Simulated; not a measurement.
Problem. Excited configurations of U69+: one electron is placed in a higher orbital outside [Ar] 3d4. The ground configuration is [Ar] 3d5. Method: scalar-relativistic Kohn-Sham, PBE, spin-unpolarised, spherical densities, point nucleus; computed with a radial shooting solver on a logarithmic mesh with Libxc functionals. Excitation = E - E(ground); binding = E(ion) - E, where the ion is the core of charge +70; n* = 70/sqrt(2 binding) in atomic units. These energies are relativistic, and a one-electron ion of charge +70 with no core already has n* below n in this formula (scalar-relativistic equation, point nucleus: 4p 3.937, 4d 3.972, 5p 4.932, 5d 4.967, 5f 4.982, 6p 5.929, 6d 5.964, 7p 6.926). The quantum defect is therefore taken as that value minus n*, so that it holds no relativistic shift of the bare ion.

outer orbital  excitation (eV)  binding (eV)     n*  quantum defect  eigenvalue (eV)  <r> (bohr)
4p                      3505.6        4851.2  3.707           0.230          -4813.1      0.2816
5p                      5345.7        3011.1  4.705           0.227          -2991.3      0.4613
5d                      5502.3        2854.5  4.833           0.134          -2834.1      0.4584
5f                      5606.7        2750.2  4.924           0.059          -2727.2      0.4327
6p                      6306.8        2050.0  5.703           0.226          -2036.9      0.6834
6d                      6394.7        1962.1  5.829           0.135          -1948.5      0.6857
7p                      6871.2        1485.6  6.699           0.228          -1476.3      0.9481

Estimate the row for 4d.

Solution. excitation (eV) 3824.1; binding (eV) 4532.7; n* 3.835; quantum defect 0.137; eigenvalue (eV) -4492.2; <r> (bohr) 0.2730. The Delta-SCF ionisation energy is 8356.8 eV (NIST Atomic Spectra Database: 8260 eV, theoretical). Self-interaction in the functional shifts the binding energies and quantum defects, so they are the method's values and not measured ones. Spin polarisation and multiplet splitting are left out, so open shells lie too high by an amount that depends on their filling. Spin-orbit splitting is averaged out at the scalar-relativistic level.

Beside tabulated values, note that spin-unpolarised runs miss the spin-polarisation part of the exchange energy of open shells, and scalar-relativistic runs lack spin-orbit coupling.

Timing: 10 timed runs behind this needed 0.08 to 0.1 s of wall time each (median 0.09 s), on one thread (processor not recorded).
